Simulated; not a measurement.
The numbers below are computed, except where a source is named.
All-electron atom: Tb4+ in [Xe] 4f7. Level of theory: Dirac Kohn-Sham, PBE, spin-unpolarised, spherical densities, point nucleus; open shells are shared between the two j in proportion to 2j + 1 (a radial shooting solver on a logarithmic mesh with Libxc functionals).

Radial electron density D(r) = 4 pi r^2 rho(r):

| r (bohr) | D(r) (e/bohr) |
|---|---|
| 0.0007715 | 2.920 |
| 0.0008839 | 3.656 |
| 0.001021 | 4.627 |
| 0.00117 | 5.766 |
| 0.00134 | 7.164 |
| 0.001535 | 8.873 |
| 0.001773 | 11.08 |
| 0.002031 | 13.61 |
| 0.002327 | 16.64 |
| 0.002688 | 20.46 |
| 0.003079 | 24.70 |
| 0.003528 | 29.60 |
| 0.004042 | 35.17 |
| 0.004668 | 41.78 |
| 0.005348 | 48.60 |
| 0.006127 | 55.82 |
| 0.007075 | 63.64 |
| 0.008106 | 70.84 |
| 0.009287 | 77.43 |
| 0.01064 | 82.93 |
| 0.01229 | 87.07 |
| 0.01408 | 89.01 |
| 0.01613 | 88.91 |
| 0.01863 | 86.81 |
| 0.02134 | 83.66 |
| 0.02445 | 80.50 |
| 0.02801 | 78.70 |
| 0.03235 | 79.78 |
| 0.03706 | 84.43 |
| 0.04246 | 92.34 |
| 0.04904 | 102.5 |
| 0.05618 | 110.9 |
| 0.06437 | 115.1 |
| 0.07375 | 113.3 |
| 0.08517 | 105.2 |
| 0.09758 | 95.39 |
| 0.1118 | 88.27 |
| 0.1291 | 87.81 |
| 0.1479 | 93.74 |
| 0.1695 | 100.8 |
| 0.1942 | 101.7 |
| 0.2242 | 91.39 |
| 0.2569 | 73.31 |
| 0.2943 | 55.11 |
| 0.3399 | 44.45 |
| 0.3894 | 44.60 |
| 0.4461 | 49.56 |
| 0.5111 | 51.88 |
| 0.5903 | 47.09 |
| 0.6763 | 37.36 |
| 0.7748 | 27.04 |
| 0.8948 | 19.07 |
| 1.025 | 14.81 |
| 1.175 | 12.28 |
| 1.346 | 9.979 |
| 1.554 | 7.198 |
| 1.78 | 4.562 |
| 2.04 | 2.446 |
| 2.356 | 1.037 |
| 2.699 | 0.3757 |
| 3.092 | 0.1085 |
| 3.543 | 0.02413 |
| 4.091 | 0.003555 |
| 4.687 | 0.0004133 |

D(r) has 4 maxima, at r = 0.0150, 0.0665, 0.185, 0.503 bohr, and minima at 0.0289, 0.121, 0.362 bohr, inside which lie 2.02, 11.17, 29.40 electrons.

Run time: the calculation behind this needed 0.17 s on one thread (processor not recorded).
